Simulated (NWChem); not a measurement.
# BH$_{5}$O; SMILES of its parts B.O

```xyz
7

B     -0.0150     0.9413     0.0000
H     -0.6004     1.2262    -1.0283
H      1.1817     1.1965     0.0000
H     -0.6004     1.2262     1.0283
O     -0.0724    -0.7311     0.0000
H      0.4104    -1.0511    -0.7739
H      0.4104    -1.0511     0.7739
```
Atoms are numbered in this order, from 1.

Program: NWChem. Pople sets run with spherical d functions. STO-3G and 3-21G are far too small for this property and stand as cheap habits. All runs use the structure optimised with PBE0/def2-SVP. GIAO values for the isolated, static molecule; σ is the absolute isotropic shielding, δ = σ(reference) − σ with the isolated reference molecule computed at the same levels (11B: boron trifluoride, 1H: tetramethylsilane, 17O: water).

| level | δ B1 (ppm) | δ H2 (rotor mean) (ppm) | δ O5 (ppm) | δ H6 (ppm) |
|---|---|---|---|---|
| B3LYP/IGLO-III | ? | ? | ? | ? |
| PBE/pcSseg-1 | -10.7 | 3.75 | 32.1 | 2.32 |
| Hartree-Fock/6-31G* | -4.8 | 3.58 | 7.8 | 2.72 |
| Hartree-Fock/STO-3G | -1.6 | 2.14 | -27.5 | 2.06 |

### Question
What belongs in the gaps?

### Answer

- B3LYP/IGLO-III, δ B1 (ppm): -8.1
- B3LYP/IGLO-III, δ H2 (rotor mean) (ppm): 3.53
- B3LYP/IGLO-III, δ O5 (ppm): 24.0
- B3LYP/IGLO-III, δ H6 (ppm): 2.63
